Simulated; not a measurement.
Values are calculated unless marked as measured or tabulated.
Question: Fr, 87 electrons, occupied as [Rn] 7s1 (the NIST ground configuration). Code: a radial shooting solver on a logarithmic mesh with Libxc functionals. Model: Dirac Kohn-Sham, LDA (Slater exchange, Perdew-Wang correlation), spin-unpolarised, spherical densities, finite nucleus; Fermi nuclear charge, rms radius 5.6951 fm. Some entries of the table are withheld. Estimate them.

orbital  occ.  eigenvalue (hartree)  r(max) (bohr)  <r^2> (bohr^2)
1s1/2       2             -3712.575       0.008962       0.0003062
2s1/2       2             -678.6132        0.05281        0.004551
2p1/2       2             -653.7972        0.03816        0.003167
2p3/2       4             -547.0141        0.04647        0.004339
3s1/2       2             -167.3498         0.1487         0.02944
3p1/2       2                   (1)         0.1380         0.02657
3p3/2       4                   (2)         0.1547         0.03279
3d3/2       4                   (3)         0.1194         0.02478
3d5/2       6                   (4)         0.1239         0.02646
4s1/2       2             -40.44133         0.3324          0.1387
4p1/2       2                   (5)            (6)          0.1393
4p3/2       4                   (7)            (8)          0.1687
4d3/2       4             -21.01339         0.3509          0.1712
4d5/2       6             -19.87095         0.3608          0.1809
4f5/2       6              -9.09893         0.3117          0.1840
4f7/2       8              -8.81874         0.3161          0.1892
5s1/2       2              -8.10852         0.7047          0.6301
5p1/2       2              -6.24177         0.7304          0.6994
5p3/2       4              -4.91687         0.8042          0.8551
5d3/2       4              -2.21685            (9)           1.182
5d5/2       6              -2.03338           (10)           1.260
6s1/2       2              -1.04571          1.579           3.490
6p1/2       2              -0.57887          1.772           4.777
6p3/2       4              -0.40908          2.006           6.323
7s1/2       1              -0.08576          4.529           33.13
7p1/2       0              -0.03057          6.241            (11)
7p3/2       0              -0.02189          7.099            (12)
6d3/2       0              -0.01362          4.077           49.90
6d5/2       0              -0.01057          4.584           58.12

Answer: 
(1) 3p1/2 eigenvalue (hartree): -155.9560
(2) 3p3/2 eigenvalue (hartree): -131.7316
(3) 3d3/2 eigenvalue (hartree): -113.0716
(4) 3d5/2 eigenvalue (hartree): -108.0186
(5) 4p1/2 eigenvalue (hartree): -35.38166
(6) 4p1/2 r(max) (bohr): 0.3288
(7) 4p3/2 eigenvalue (hartree): -29.24392
(8) 4p3/2 r(max) (bohr): 0.3619
(9) 5d3/2 r(max) (bohr): 0.8937
(10) 5d5/2 r(max) (bohr): 0.9201
(11) 7p1/2 <r^2> (bohr^2): 64.19
(12) 7p3/2 <r^2> (bohr^2): 82.17

Time and hardware: the calculation behind this took 0.19 s of wall time on one thread (processor not recorded).
